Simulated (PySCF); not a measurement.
H7Ge3, doublet, at a GFN2-xTB geometry; HF/STO-3G run with PySCF.

A correct input:

Input for PySCF:
```python
from pyscf import gto, scf

mol = gto.M(
    atom='''
Ge
Ge 1 2.451777
Ge 2 2.410211 1 117.387123
H  1 1.569373 2 101.547634 3 -48.626175
H  1 1.569393 4 94.024829 2 -102.645986
H  2 1.529289 3 107.124525 1 -127.211748
H  2 1.529225 6 99.172015 3 111.162975
H  3 1.506729 2 113.467787 7 -53.252060
H  3 1.502972 8 105.482010 2 124.572843
H  3 1.502998 9 105.056230 8 -111.205339
''',
    basis='sto-3g',
    spin=1,
    verbose=4,
)

mf = scf.UHF(mol)
mf.kernel()
mf.analyze()
```

It converges to -6159.35488 Eh.

Edit:
```diff
 H  1 1.569393 4 94.024829 2 -102.645986
-H  2 1.529289 3 107.124525 1 -127.211748
+H  2 1.529289 3 1.869676 1 -127.211748
 H  2 1.529225 6 99.172015 3 111.162975
```

Predict the outcome of the edited job.

The angle in row 6 of the Z-matrix is in radians. The run ends without an error, but with the wrong result: -6158.90760 Eh against -6159.35488 Eh for the correct input (280.7 kcal/mol). Signs: nuclear repulsion 736.12 Eh in place of 722.26 Eh; <S^2> 0.79 in place of 0.75.

Edit:
```diff
 mf = scf.UHF(mol)
+mf.max_cycle = 4
 mf.kernel()
```

What does the program do after this edit?

max_cycle is too small for the SCF. The run doesn't converge: `SCF not converged.`.

Edit:
```diff
     spin=1,
+    charge=1,
 )
```

Predict the outcome of the edited job.

The charge was typed as 1. The program stops before any SCF cycle: `RuntimeError: Electron number 102 and spin 1 are not consistent`.

Edit:
```diff
 H  1 1.569393 4 94.024829 2 -102.645986
-H  2 1.529289 3 107.124525 1 -127.211748
+H  10 1.529289 3 107.124525 1 -127.211748
 H  2 1.529225 6 99.172015 3 111.162975
```

What does the program do after this edit?

Row 6 of the Z-matrix refers to an atom that comes later. The program stops before any SCF cycle: `IndexError: list index out of range`.
